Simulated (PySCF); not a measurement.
Electron correlation in Mo+ (molybdenum, charge +1)

[Kr] 4d4 5s1, high-spin 6D determinant (an excited configuration). All numbers are calculated (PySCF 2.14, scalar relativity by spin-free X2C-1e, in x2c-TZVPPall (8s6p6d2f1g, 79 functions)). Frozen: [Ar] 3d10; 13 electrons correlated.

```tsv
level	correlation energy (mhartree)
CCSD	-333.19
(T)	-8.34
CCSD(T)	-341.53
```

Diagnostics: T1 = 0.0074, D1 = 0.0325, largest double amplitude 0.022.

Q: Is a single reference adequate?

A: Yes, within this model without spin-orbit coupling: T1 lies below 0.03 and no double amplitude reaches 0.07.

This basis was not built for core-valence correlation, so the inner-shell part is incomplete.
